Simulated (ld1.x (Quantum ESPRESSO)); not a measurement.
## Transferability test, RRKJ potential for Fe

```json
{
 "Element": "iron (Fe)",
 "Generator": "ld1.x (Quantum ESPRESSO) 7.5",
 "Type": "norm-conserving RRKJ (Kleinman–Bylander form)",
 "Functional": "BLYP",
 "Relativity": "scalar-relativistic",
 "Frozen core": "[Ne]",
 "Valence charge": "16",
 "Reference configuration": "3s2 3p6 3d6 4s2 4p0",
 "Partial waves": "3s (bound): rc 1.05 bohr; 3p (bound): rc 1.40 bohr; 3d (bound): rc 1.80 bohr",
 "Local potential": "all-electron potential smoothed inside 1.10 bohr (lloc = -1)",
 "Core correction": "a·sin(br)/r model core inside 0.60 bohr",
 "rho0": "0.02"
}
```

Occupied shells without a wave of their own: 4s. They enter only through the test configuration that unscreens the potential, and ld1.x also counts them in the model core charge.

Energies are relative to the spin-unpolarised reference configuration 3s2 3p6 3d6 4s2 4p0; without spin polarisation the order of configurations can differ from experiment. Not all tests gave a result: 2 of 7 tests not solved or not reliable. Left out of the table: 3s2 3p6 3d6 4s0 4p2 (solver errors, printed error -11.7 eV); 3s2 3p6 3d6 4s1 4p1 (solver errors, printed error -2.6 eV).

ld1.x takes every shell without a wave as core, so the model core holds the 4s electrons as well and exchange and correlation see them twice. This cancels in the reference configuration, but the file is broken for other ones, and its errors say nothing about a proper core correction.

| valence configuration | charge | ΔE all-electron (eV) | error AE − PS (meV) |
| --- | --- | --- | --- |
| 3s2 3p6 3d6 4s1 4p0 | +1 | 8.729 | -69 |
| 3s2 3p6 3d6 4s0 4p0 | +2 | 25.111 | -372 |
| 3s2 3p6 3d5 4s0 4p0 | +3 | 59.337 | -507 |
| 3s2 3p6 3d6.5 4s1.5 4p0 | 0 | -0.707 | +23 |
| 3s2 3p6 3d7 4s1 4p0 | 0 | -0.746 | +54 |

Levels in the configuration 3s2 3p6 3d6 4s0 4p0:

| level | all-electron (eV) | pseudo (eV) |
| --- | --- | --- |
| 3s | -112.309 | -112.588 |
| 3p | -78.429 | -78.697 |
| 3d | -25.740 | -26.043 |

Note: ghost state, extra bound levels that the all-electron valence spectrum of the same l lacks: p at -32.9 eV. A true bound ghost makes a file unfit for plane-wave use.

Time and hardware: the calculation behind this took 2.4 s on one thread (processor not recorded).
